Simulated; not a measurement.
Neutral moscovium, configuration [Rn] 5f14 6d10 7p5 (a chosen configuration; the ground configuration is not known). All-electron calculation, Dirac Kohn-Sham, RPBE, spin-unpolarised, spherical densities, point nucleus; open shells are shared between the two j in proportion to 2j + 1. Program: a radial shooting solver on a logarithmic mesh with Libxc functionals.

Normalised radial functions P(r) = r R(r) (large component), r in bohr:

r            5f7/2    7p1/2    7p3/2
0.0004367   0.0000   0.0129   0.0003
0.0007058   0.0000   0.0172   0.0006
0.00115     0.0000   0.0235   0.0014
0.001858    0.0000   0.0323   0.0032
0.003003    0.0000   0.0449   0.0071
0.004892    0.0000   0.0629   0.0154
0.007905    0.0003   0.0842   0.0305
0.01278     0.0014   0.0996   0.0532
0.02081     0.0079   0.0820   0.0728
0.03363     0.0370  -0.0028   0.0544
0.05436     0.1440  -0.1194  -0.0325
0.08855     0.4261  -0.0718  -0.0973
0.1431      0.7726   0.1613   0.0415
0.2313      0.5159   0.0150   0.1108
0.3767     -0.7177  -0.2398  -0.1643
0.6088     -1.3738   0.2675   0.0218
0.9839     -0.7411   0.1540   0.2802
1.603      -0.1401  -0.6294  -0.2239
2.59       -0.0079  -0.6557  -0.6184
4.186      -0.0001  -0.2367  -0.4369
6.819      0.0000  -0.0282  -0.1296
11.02      0.0000  -0.0007  -0.0130

5f7/2: eigenvalue -110.30 eV, 1 radial node at r = 0.291 bohr, <r> = 0.666 bohr, 90 % of the charge inside 0.996 bohr. 7p1/2: eigenvalue -10.665 eV, 5 radial nodes at r = 0.0333, 0.103, 0.235, 0.492, 1.08 bohr, <r> = 2.39 bohr, 90 % of the charge inside 3.51 bohr. 7p3/2: eigenvalue -4.493 eV, 5 radial nodes at r = 0.0469, 0.130, 0.286, 0.595, 1.35 bohr, <r> = 3.33 bohr, 90 % of the charge inside 4.99 bohr.

The run behind this needed 0.23 s of wall time on one thread (processor not recorded).
